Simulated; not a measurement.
An input meant for 1-ethyl-3-methylimidazolium tris(triflyl)methide (C₁₀H₁₁F₉N₂O₆S₃) (charge 0, singlet; atoms displaced at random, 0.15 Å in each coordinate).

```yaml
crystal:
  periodic: [false, false, false]
  atoms:
    - {symbol: C, position_ang: [4.262337, 1.724349, 1.730264]}
    - {symbol: C, position_ang: [2.987468, 0.941675, 1.214653]}
    - {symbol: N, position_ang: [1.581930, 1.143877, 2.213214]}
    - {symbol: C, position_ang: [1.192882, 0.543804, 2.940620]}
    - {symbol: C, position_ang: [-0.092320, 0.980430, 3.253414]}
    - {symbol: N, position_ang: [-0.226273, 1.798795, 2.074815]}
    - {symbol: C, position_ang: [-1.511118, 2.286910, 1.575804]}
    - {symbol: C, position_ang: [0.558260, 2.046541, 1.278205]}
    - {symbol: H, position_ang: [4.935036, 1.762605, 1.233475]}
    - {symbol: H, position_ang: [4.121845, 1.868193, 2.571067]}
    - {symbol: H, position_ang: [3.620604, 2.639403, 1.359339]}
    - {symbol: H, position_ang: [2.893648, 0.868447, 0.341726]}
    - {symbol: H, position_ang: [3.182590, -0.122947, 1.844159]}
    - {symbol: H, position_ang: [1.420106, -0.004893, 3.579812]}
    - {symbol: H, position_ang: [-0.896810, 1.057155, 3.680955]}
    - {symbol: H, position_ang: [-2.266098, 1.636742, 0.954105]}
    - {symbol: H, position_ang: [-1.488615, 3.234462, 1.181315]}
    - {symbol: H, position_ang: [-1.905550, 2.807705, 2.443500]}
    - {symbol: H, position_ang: [0.925144, 2.528528, 0.407072]}
    - {symbol: O, position_ang: [-3.872604, -1.093867, -2.633645]}
    - {symbol: S, position_ang: [-2.585434, -0.817946, -1.357315]}
    - {symbol: O, position_ang: [-2.820805, 0.493830, -0.821062]}
    - {symbol: C, position_ang: [-0.898591, -1.233580, -1.741819]}
    - {symbol: S, position_ang: [-0.142029, -0.811180, -0.481722]}
    - {symbol: O, position_ang: [-0.294267, -0.656481, 0.796630]}
    - {symbol: O, position_ang: [1.116167, 0.327224, -1.160585]}
    - {symbol: C, position_ang: [1.277580, -2.003141, -0.080062]}
    - {symbol: F, position_ang: [0.597862, -3.461857, -0.603102]}
    - {symbol: F, position_ang: [1.651924, -2.195251, 0.971159]}
    - {symbol: F, position_ang: [2.311017, -2.192264, -0.996595]}
    - {symbol: S, position_ang: [-0.577703, -1.733571, -3.243796]}
    - {symbol: O, position_ang: [-1.384405, -2.838608, -3.759273]}
    - {symbol: O, position_ang: [0.665527, -1.950656, -3.151764]}
    - {symbol: C, position_ang: [-1.094263, -0.453966, -4.603491]}
    - {symbol: F, position_ang: [-1.079207, 0.740536, -3.876095]}
    - {symbol: F, position_ang: [-2.061417, -0.901943, -5.041314]}
    - {symbol: F, position_ang: [-0.158316, -0.344540, -5.421899]}
    - {symbol: C, position_ang: [-3.112416, -2.095323, -0.260025]}
    - {symbol: F, position_ang: [-4.353147, -2.580807, -0.041164]}
    - {symbol: F, position_ang: [-2.419774, -3.108626, 0.138232]}
    - {symbol: F, position_ang: [-3.347261, -1.217526, 1.456284]}
basis:
  gaussian: {orbitals: "6-31G*", fitting: {mean_field: def2-universal-jkfit}}
magnetization: {spin_polarized: true, initial_magnetization: 1}
hamiltonian: {xc: {name: wB97}}
scf: {lower_state_search: full}
output: {forces: true}
```

```sh
$ dft run in.yaml --threads 2 --pin off --events-out ev --progress --plain --max-ram 32768MiB --backend cuda --devices 0, --max-vram 18GiB
```

(1) Predict how the program answers.

## Answers

(1) The input was rejected before any iteration. The number of unpaired electrons doesn't fit the electron count.
```
Error: a molecule whose nuclei and cores have a total charge of 262 cannot have a net charge of 0 together with 1 unpaired electrons
```

The run behind this (41 atoms in its input) lasted 0.1 s of wall time on one NVIDIA H100 GPU, with 2 threads of AMD EPYC 7R13. The host and GPU were shared, and the program was a development build.
